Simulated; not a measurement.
`[CH3][Ta]([NH2])([F])=[S]` + H–F → `[CH3][Ta]([F])([F])=[S]` + NH₃ at 600 K and 1 bar (ligand exchange at a Ta–N bond).

Program: an electronic-structure code. Geometries: PBE0-D4/def2-TZVP. ΔE: electronic, gas phase. CCSD(T)/CBS adds triple-zeta CCSD(T) − MP2 to the extrapolated MP2 energy (def2 sets, frozen cores). This one scheme is used for every species. def2 core potentials past Kr. For Ta outer-core shells are correlated without core-valence functions, which leaves a few kJ/mol of doubt a bond. Each species was taken in one conformer, which may not be the lowest.

```tsv
species	CCSD(T)/CBS energy (Eh)	H − E (kJ/mol)	S (J/(mol·K))
`[CH3][Ta]([NH2])([F])=[S]`	-650.38845	236.5	480.3
H–F	-100.39570	42.3	194.0
`[CH3][Ta]([F])([F])=[S]`	-694.30024	167.0	455.4
NH₃	-56.50880	112.4	219.5
```

H − E and S are ideal-gas, rigid-rotor, harmonic terms from PBE0-D4/def2-TZVP, for one conformer and one mirror image of each species. 1 Eh = 2625.50 kJ/mol, R = 8.31446 J/(mol·K).

Q: By hand: ΔE, ΔH, ΔS and ΔG.

A: ΔE = (-694.30024) + (-56.50880) − (-650.38845) − (-100.39570) = -0.02489 Eh = -65.3 kJ/mol. Δ(H − E) = 167.0 + 112.4 − 236.5 − 42.3 = 0.6, so ΔH = -64.7 kJ/mol. ΔS = 455.4 + 219.5 − 480.3 − 194.0 = 0.6 J/(mol·K). ΔG = -64.7 − 600 × (0.6)/1000 = -65.1 kJ/mol.

Q: By hand: the equilibrium constant, and the temperature at which ΔG would vanish if ΔH and ΔS stayed fixed.

A: log₁₀ K = −ΔG/(RT ln 10) = 5.7. ΔH and −TΔS have one sign here, so there is no such temperature. One of them is within its doubt of zero, so this could turn.

The number of gas molecules stays the same, so ΔS is small and ΔH decides. A doubt of 5 kJ/mol in ΔE shifts log₁₀ K by 0.4 here. Other conformers and mirror images would add mixing entropy, several J/(mol·K) or more a flexible species. These are equilibria of isolated gas molecules and say nothing of rates. Largest T1 diagnostic: 0.020 (customary marks: 0.02 for closed shells, 0.045 for open ones).

Wall times of runs on species here (2 to 10 atoms): PBE0-D4/def2-TZVP relaxation (4 runs), 0.76 to 31 s each; PBE0-D4/def2-TZVP vibrational analysis (4 runs), 1.2 s to 3 min each. They ran on 2 to 4 threads of various AMD EPYC and Arm Neoverse processors (where recorded). Some hosts were shared, so the times are rough. The program was a development build.
